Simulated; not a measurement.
CH$_{5}$GaO$_{2}$, SMILES `O[CH](O)[GaH2]`. Charge 0, multiplicity 1.

```json
{"atom": "O1", "x (Å)": "1.338", "y (Å)": "0.682", "z (Å)": "0.622"}
{"atom": "C2", "x (Å)": "0.044", "y (Å)": "0.595", "z (Å)": "0.078"}
{"atom": "O3", "x (Å)": "-0.943", "y (Å)": "0.471", "z (Å)": "1.079"}
{"atom": "Ga4", "x (Å)": "-0.268", "y (Å)": "-1.030", "z (Å)": "-1.062"}
{"atom": "H5", "x (Å)": "1.543", "y (Å)": "-0.156", "z (Å)": "1.051"}
{"atom": "H6", "x (Å)": "-0.078", "y (Å)": "1.535", "z (Å)": "-0.469"}
{"atom": "H7", "x (Å)": "-0.925", "y (Å)": "1.261", "z (Å)": "1.633"}
{"atom": "H8", "x (Å)": "-1.128", "y (Å)": "-1.002", "z (Å)": "-2.373"}
{"atom": "H9", "x (Å)": "0.418", "y (Å)": "-2.356", "z (Å)": "-0.559"}
```

Task: List the harmonic frequencies (cm⁻¹, unscaled) at PBE0-D4/def2-TZVP. (Best estimate.)

Result: the program gave: 111, 151, 207, 331, 418, 430, 578, 592, 632, 743, 1031, 1055, 1157, 1251, 1382, 1421, 1946, 1972, 3042, 3784, 3828.

Task: Is this a minimum?

Result: Yes, all 21 modes are real.

Task: Give the ideal-gas thermochemistry at 298.15 K and 1 bar (rigid rotor, harmonic oscillator; point group C1, symmetry number 1).

Result: Zero-point energy 155.9 kJ/mol; H(298) − E = 175.1 kJ/mol; entropy 331.6 J/(mol·K), of which translation 168.4, rotation 109.3, vibration 53.9; G(298) − E = 76.3 kJ/mol.

Task: And at 400, 500, 600, 800 and 1000 K?

Result: 
| T (K) | H − E (kJ/mol) | S (J/mol/K) | G − E (kJ/mol) |
| --- | --- | --- | --- |
| 400 | 185.9 | 362.6 | 40.9 |
| 500 | 198.0 | 389.5 | 3.2 |
| 600 | 211.3 | 413.7 | -36.9 |
| 800 | 240.6 | 455.8 | -124.0 |
| 1000 | 272.6 | 491.5 | -218.8 |

Wall times of runs on this molecule (9 atoms): PBE0-D4/def2-TZVP relaxation, 35 s; PBE0-D4/def2-TZVP vibrational analysis, 85 s. They ran on 4 threads of Arm Neoverse V2. The hosts were shared, so the times are rough. The program was a development build.
